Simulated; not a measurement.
All-electron atom: Ti IV in [Ne] 3p6 3d1 4s2 (not the ground configuration). All-electron calculation, scalar-relativistic Kohn-Sham, r2SCAN, spin-polarised, spherical densities, finite nucleus; open shells are filled with parallel spins first; meta-GGA in the generalised Kohn-Sham scheme; Fermi nuclear charge, rms radius 3.5921 fm. Program: a radial shooting solver on a logarithmic mesh with Libxc functionals.

Radial electron density D(r) = 4 pi r^2 rho(r):

```
   r/bohr * D(r) (the largest magnitude, 27.5, reaches the edge; | marks zero)
 0.004378 |  *
 0.005656 |    *
 0.007306 |      *
 0.009437 |          *
  0.01219 |               *
  0.01587 |                      *
   0.0205 |                              *
  0.02649 |                                       *
  0.03421 |                                               *
  0.04455 |                                                   *
  0.05755 |                                                  *
  0.07434 |                                             *
  0.09603 |                                       *
    0.124 |                                       *
   0.1615 |                                               *
   0.2086 |                                                      *
   0.2695 |                                                   *
   0.3482 |                                    *
   0.4533 |                    *
   0.5856 |              *
   0.7564 |                *
   0.9771 |               *
    1.262 |         *
    1.644 |    *
    2.123 |  *
    2.743 | *
    3.543 |*
    4.613 *
    5.959 *
```

D(r) has 3 maxima, at r = 0.0483, 0.226, 0.826 bohr, and minima at 0.109, 0.590 bohr, inside which lie 2.14, 10.53 electrons.

Time and hardware: the calculation behind this took 0.19 s of wall time on one thread of Arm Neoverse N1. The host was shared, so the time is rough.
